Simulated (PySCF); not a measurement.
Compound: C₅H₁₄SSi.
Structure used (PBE0-D3(BJ)/def2-SVP), in Å, numbered top down from 1:
```xyz
21
C5H14SSi angstrom
C     -2.425    0.411   -0.222
C     -1.347    0.204    0.833
C     -0.106   -0.583    0.382
C     -0.427   -2.015   -0.025
C      0.644    0.172   -0.713
S      2.258   -0.540   -1.208
Si     3.401   -0.216    0.572
H     -3.277    0.967    0.198
H     -2.056    0.989   -1.084
H     -2.815   -0.544   -0.604
H     -1.784   -0.322    1.699
H     -1.018    1.186    1.215
H      0.561   -0.629    1.263
H      0.494   -2.563   -0.272
H     -0.940   -2.551    0.788
H     -1.076   -2.046   -0.914
H      0.803    1.223   -0.422
H      0.063    0.182   -1.649
H      4.824   -0.431    0.183
H      3.062   -1.152    1.688
H      3.196    1.183    1.060
```

Computed, not measured: TDDFT B3LYP/def2-SVPD, vertical, gas phase, core orbitals frozen in the response (PySCF).

Ground-to-excited transition dipoles (e·a0, same axes as the geometry; the sign carries no meaning), for the states with f of 0.002 or more among the lowest 7:

| state | E (eV) | μx | μy | μz |
| --- | --- | --- | --- | --- |
| S1 | 5.444 | -0.106 | -0.189 | 0.114 |
| S2 | 5.803 | 0.029 | 0.201 | -0.127 |
| S3 | 6.070 | -0.124 | 0.062 | -0.001 |
| S4 | 6.553 | 0.163 | 0.100 | -0.038 |
| S5 | 6.715 | 0.067 | -0.104 | 0.137 |
| S6 | 6.825 | -0.104 | -0.233 | -0.112 |
| S7 | 6.903 | 0.090 | -0.012 | -0.294 |

Problem. What oscillator strength does each state have?

Solution. f = (2/3) ΔE |μ|² with ΔE in hartree (27.2114 eV).

| state | \|μ\|² (au) | \|μ\| (D) | f |
| --- | --- | --- | --- |
| S1 | 0.060 | 0.62 | 0.008 |
| S2 | 0.058 | 0.61 | 0.008 |
| S3 | 0.019 | 0.35 | 0.003 |
| S4 | 0.038 | 0.49 | 0.006 |
| S5 | 0.034 | 0.47 | 0.006 |
| S6 | 0.078 | 0.71 | 0.013 |
| S7 | 0.095 | 0.78 | 0.016 |

Problem. What angle do the transition dipoles of S6 and S7 make?

Solution. |cos θ| = |μa·μb| / (|μa| |μb|) = 0.31, so θ ≈ 72° (taken between 0 and 90°, since the signs are arbitrary).

The vertical ionisation energy (ΔSCF) is 8.81 eV, 1.91 eV above S7.

The run took 5.3 min of wall time on one thread, Intel Xeon at 2.50 GHz (x86_64), on a shared host, and the process peaked at 1.1 GiB of memory.

One conformer stands for the species.
